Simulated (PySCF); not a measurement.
# Heavy-atom effects in RuCp(CO)2Me ([CH3][Ru+]1234(<-[C-]#[O+])(<-[C-]#[O+])<-[cH]5[cH]->1[cH]->2[cH-]->3[cH]->45, C₈H₈O₂Ru)

Geometry (Å), atoms numbered from 1 in this order:
```xyz
19

Ru    0.0700    0.2680   -0.4488
C     1.2830    0.9050    1.3571
C     1.1769   -0.5279    1.3614
C    -0.1967   -0.8581    1.5080
C    -0.9470    0.3470    1.5714
C    -0.0207    1.4416    1.4859
H     2.2074    1.4755    1.2826
H     2.0054   -1.2312    1.3005
H    -0.6111   -1.8646    1.5334
H    -2.0254    0.4253    1.6963
H    -0.2774    2.4991    1.5244
C     1.3733    0.2565   -1.7571
O     2.2001    0.2476   -2.5550
C    -1.0253    1.3077   -1.5110
O    -1.7170    1.9644   -2.1519
C    -0.7728   -1.4274   -1.4103
H    -1.7812   -1.5991   -1.0046
H    -0.1460   -2.3063   -1.1962
H    -0.8582   -1.3296   -2.5015
```

Method: GIAO shieldings at PBE0/pcSseg-1 (x2c-TZVPall-2c with s functions decontracted on Ru), isolated molecule, finite nuclei, structure from PBE0-D3(BJ)/def2-SVP; PySCF 2.14 with density-fitted X2C routines.

Equivalent atoms are averaged.

Isotropic shieldings, scalar-relativistic X2C:
```csv
atoms,σ (ppm)
Ru1,558
O13/O15,-71.2
C2/C3/C4/C5/C6,91.8
C12/C14,-42.7
C16,198.7
H7/H8/H9/H10/H11,26.23
H17/H18/H19,31.21
```

(1) What does spin–orbit coupling add to each value?

(2) How much does spin–orbit coupling lower the total energy, and what happens to the HOMO–LUMO gap?

Answers

(1) 
| atoms | place against the nearest atom past Zn | spin change | σ, full (ppm) |
| --- | --- | --- | --- |
| Ru1 | itself | +542 | 1100 |
| O13/O15 | 2 bonds away | +1.6 | -69.6 |
| C2/C3/C4/C5/C6 | bonded | +0.9 | 92.7 |
| C12/C14 | bonded | +13.7 | -29.0 |
| C16 | bonded | +13.7 | 212.4 |
| H7/H8/H9/H10/H11 | 2 bonds away | -0.13 | 26.10 |
| H17/H18/H19 | 2 bonds away | -0.21 | 30.99 |

Spin change: spin–orbit X2C less spin-free X2C; at a heavy nucleus it also holds the spin-dependent field terms, which shield all compounds of the element alike (a few ppm at F already). Among H and C the largest spin change is at C16 (bonded): shielded by 13.7 ppm, so its chemical shift falls against a spin-free estimate.

(2) With screened-nuclear spin–orbit coupling the energy falls by 9.7 eV, nearly all of it in the cores of the heavy atoms; the gap goes from 6.06 to 6.04 eV.

Run times: of two timed runs behind this (inputs of 19 atoms), the shorter needed 3.5 min of wall time and the longer 13 min, on one thread of Arm Neoverse V1. The hosts were shared, so the times are rough.
